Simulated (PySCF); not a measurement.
C₄H₁₂B₂, singlet, at a GFN2-xTB geometry; PySCF with PBE0/6-31G.

A correct input:

The PySCF input:
```python
from pyscf import gto, scf, dft

mol = gto.Mole()
mol.atom = '''
    B     0.805646   -0.169685   -0.016321
    C     1.499559   -0.821544   -1.285669
    C     1.756765    0.131647    1.217404
    B    -0.805224    0.171584    0.017278
    C    -1.887129   -0.921441    0.407734
    C    -1.369265    1.611022   -0.339628
    H     1.412430   -1.904702   -1.189176
    H     1.027128   -0.560142   -2.230177
    H     2.562496   -0.601818   -1.364185
    H     1.255631    0.095488    2.182336
    H     2.630307   -0.515837    1.262778
    H     2.131355    1.149929    1.103895
    H    -2.807919   -0.501899    0.808247
    H    -1.523696   -1.673027    1.105338
    H    -2.159668   -1.455788   -0.503490
    H    -0.752633    2.166600   -1.042931
    H    -1.387437    2.195624    0.581248
    H    -2.389683    1.597973   -0.717710
'''
mol.basis = '6-31g'
mol.charge = 0
mol.spin = 0
mol.verbose = 4
mol.build()

mf = dft.RKS(mol)
mf.xc = 'pbe0'
mf.kernel()
```

It converges to -209.03093 Eh.

Edit:
```diff
 mf = dft.RKS(mol)
-mf.xc = 'pbe0'
+mf.xc = '0.25*HF + PBE, PBE'
 mf.kernel()
```

Task: What does the program do after this edit?

Result: The exchange weights add up to more than one. The run ends without an error, but with the wrong result: -217.22807 Eh against -209.03093 Eh for the correct input (-8.20 Eh). Signs: functional in use 0.25*HF + PBE, PBE in place of pbe0.

Edit:
```diff
 mf = dft.RKS(mol)
-mf.xc = 'pbe0'
+mf = mf.define_xc_('0.25*HF + 0.75*PBE, PBE', xctype='GGA')
 mf.kernel()
```

Task: What does the program do after this edit?

Result: The hybrid was given through define_xc_ with an HF term. The run ends without an error, but the exact-exchange term is dropped: -200.87756 Eh against -209.03093 Eh for the correct input.

Edit:
```diff
 mf = dft.RKS(mol)
-mf.xc = 'pbe0'
+mf.xc = '25*HF + 0.75*PBE, PBE'
 mf.kernel()
```

Task: Predict the outcome of the edited job.

Result: Exact exchange was typed in per cent. The run ends without an error, but with the wrong result: -1227.84473 Eh against -209.03093 Eh for the correct input (-1018.81 Eh). Signs: functional in use 25*HF + 0.75*PBE, PBE in place of pbe0.
